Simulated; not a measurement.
A set of 12 reactions (redistribution), with CCSD(T)/CBS values in kJ/mol:

| reaction | ΔE |
| --- | --- |
| `CB(N)O` + `[SiH3][SiH2][SiH2][GeH3]` → `CB(N)[SiH2][SiH3]` + `O[SiH2][GeH3]` | 61.6 |
| `CSB(O)Cl` + `CBC(C)C` → `CSB(C)O` + `CBC(C)Cl` | 80.9 |
| `C[Se][AlH][BH]S` + `C[SiH](O)F` → `C[Se][AlH][OH]` + `C[SiH](F)BS` | -19.6 |
| `C[SiH2][SnH2][CH3]` + `B[O][AlH][CH3]` → `[CH3][AlH][O][SiH2]C` + `[BH2][SnH2][CH3]` | 67.5 |
| `C[SiH2][AlH][F]` + `B[CH](O)[GeH3]` → `BC(O)[SiH2]C` + `[F][AlH][GeH3]` | -36.8 |
| `[OH][AlH][CH2]S` + `C[NH][GeH2][CH3]` → `C[NH][AlH][OH]` + `[CH3][GeH2][CH2]S` | -77.3 |
| `[NH2][GaH][CH2]F` + `CNB(F)[SiH2]Cl` → `C[NH][GaH][CH2]F` + `NB(F)[SiH2]Cl` | 10.2 |
| `C[SiH2]BBr` + `BOC(C)=O` → `C[SiH2]OC(C)=O` + `BBBr` | 11.9 |
| `C[O][In]([CH3])[SH]` + `CC(C)[O][SnH2][F]` → `C[O][In]([SH])[O]C(C)C` + `[CH3][SnH2][F]` | 1.0 |
| `CSB(O)Cl` + `CC(C)[O][Ge][Cl]` → `CC(C)OB(O)Cl` + `C[S][Ge][Cl]` | -68.4 |
| `S[SiH2][TeH]` + `F[SiH2][GeH3]` → `[SiH3][TeH]` + `F[SiH](S)[GeH3]` | -10.8 |
| `CCB(F)Cl` + `C[SiH](Cl)CCl` → `CCB(Cl)Cl` + `C[SiH](Cl)CF` | 99.0 |

Computed with an electronic-structure code on PBE0-D4/def2-TZVP structures; ΔE is electronic, products minus reactants. CCSD(T)/CBS is the MP2 limit (def2-TZVPP, def2-QZVPP) plus CCSD(T) − MP2 in def2-TZVPP, frozen cores. This one scheme is used for every species. DFT in def2-TZVPP. B3LYP here is the variant with VWN-RPA as its local correlation; programs differ in this. Elements past krypton have def2 core potentials. For Br, Ga, Ge, In, Se, Sn, Te outer-core shells are correlated without core-valence functions, which leaves a few kJ/mol of doubt a bond. Scalar relativity is left out up to krypton. Each species was taken in one conformer, which may not be the lowest. Close contacts that the SMILES don't draw, and that count in the energies: Cl···B 2.30 Å in `CBC(C)Cl`.

Task: Give the mean, mean absolute and largest difference (level minus CCSD(T)/CBS, kJ/mol) for: B3LYP-D4, ωB97X-V, ωB97M-V, B2PLYP, PBE, r2SCAN, PBE0, B3LYP, SCS-MP2/def2-TZVPP, CCSD(T)/def2-TZVPP, MP2/def2-QZVPP, SCS-MP2/def2-QZVPP, HF/CBS(def2), CCSD/CBS(def2). (Estimate.)

Result: the program gave:
```tsv
level	mean	mean absolute	largest
B3LYP-D4	-0.3	2.4	7.9
ωB97X-V	0.1	2.7	5.6
ωB97M-V	-0.3	2.1	-5.5
B2PLYP	-0.1	1.7	4.5
PBE	2.3	6.4	20.0
r2SCAN	-0.1	3.3	7.8
PBE0	1.9	4.3	12.7
B3LYP	-0.2	3.0	7.6
SCS-MP2/def2-TZVPP	-0.2	2.2	-5.2
CCSD(T)/def2-TZVPP	0.2	1.3	2.8
MP2/def2-QZVPP	0.3	1.7	4.5
SCS-MP2/def2-QZVPP	-0.3	2.5	-5.0
HF/CBS(def2)	-1.7	8.0	-16.2
CCSD/CBS(def2)	-0.5	1.6	3.7
```

The largest T1 diagnostic in the set is 0.015, for `BOC(C)=O` (customary mark 0.02).

CCSD(T)/CBS is a level of theory with its own doubt, and the functionals carry their triple-zeta basis error, so these figures describe this set and don't rank the functionals.

Wall times of runs on species here (6 to 19 atoms): PBE0-D4/def2-TZVPP single point (47 runs), 1.4 to 16 s each on 2 to 8 threads, plus one NVIDIA H100 GPU for 8 of the runs; wB97X-V/def2-TZVPP single point (47 runs), 2.3 to 28 s each on 2 to 8 threads, plus one NVIDIA H100 GPU for 8 of the runs; wB97M-V/def2-TZVPP single point (47 runs), 2.9 to 35 s each on 2 to 8 threads, plus one NVIDIA H100 GPU for 8 of the runs; MP2/def2-QZVPP single point (45 runs), 3.7 to 48 s each on 2 to 8 threads, plus one NVIDIA H100 GPU for 9 of the runs; CCSD(T)/def2-QZVPP single point (2 runs), 14 to 39 s each on one NVIDIA H100 GPU, with 2 threads; PBE0-D4/def2-TZVP vibrational analysis (26 runs), 53 s to 5.5 min each on 2 to 8 threads, plus one NVIDIA H100 GPU for 2 of the runs. They ran on various AMD EPYC, Arm Neoverse and Intel Xeon processors (where recorded). Some hosts and some GPUs were shared, and the program was a development build.
